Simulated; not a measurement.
The numbers below are computed, except where a source is named.
Xe37+, 17 electrons, occupied as [Ne] 3s2 3p4.5 3d0.5 (fractional occupations, a model configuration). Code: a radial shooting solver on a logarithmic mesh with Libxc functionals. Model: scalar-relativistic Kohn-Sham, PBE, spin-polarised, spherical densities, finite nucleus; open shells are filled with parallel spins first (spin-orbit coupling, left out, can overturn this in heavy ions); Fermi nuclear charge, rms radius 4.7859 fm.

Unscreened Slater integrals over Kohn-Sham orbitals (hartree). They are taken over the spin-up orbitals.

| integral | value |
|---|---|
| F0(3d,3d) | 3.7623 |
| F2(3d,3d) | 1.9494 |
| F4(3d,3d) | 1.2623 |
| F0(3d,3p) | 3.4781 |
| F2(3d,3p) | 1.6738 |
| G1(3d,3p) | 1.7674 |
| G3(3d,3p) | 1.1899 |
| F0(3d,3s) | 3.4186 |
| G2(3d,3s) | 1.3281 |
| F0(3d,2p) | 4.7563 |
| F2(3d,2p) | 1.4479 |
| G1(3d,2p) | 1.3567 |
| G3(3d,2p) | 0.78272 |
| F0(3p,3p) | 3.3131 |
| F2(3p,3p) | 1.6659 |
| F0(3p,3s) | 3.2594 |
| G1(3p,3s) | 2.1111 |
| F0(3p,2p) | 4.3858 |
| F2(3p,2p) | 1.1128 |
| G0(3p,2p) | 0.44300 |
| G2(3p,2p) | 0.48828 |
| F0(3s,3s) | 3.2167 |
| F0(3s,2p) | 4.2153 |
| G1(3s,2p) | 0.43346 |
| F0(2p,2p) | 9.1948 |
| F2(2p,2p) | 4.3671 |

Derived for the open shells (J is the average intra-shell exchange parameter used in DFT+U). 3p: J = F2/5 = 0.3332 hartree. 3d: Racah B = F2/49 - 5 F4/441 = 0.02547 hartree, C = 35 F4/441 = 0.1002 hartree, C/B = 3.93, F4/F2 = 0.648, J = (F2 + F4)/14 = 0.2294 hartree.

The run behind this took 0.16 s (wall time) on one thread (processor not recorded).
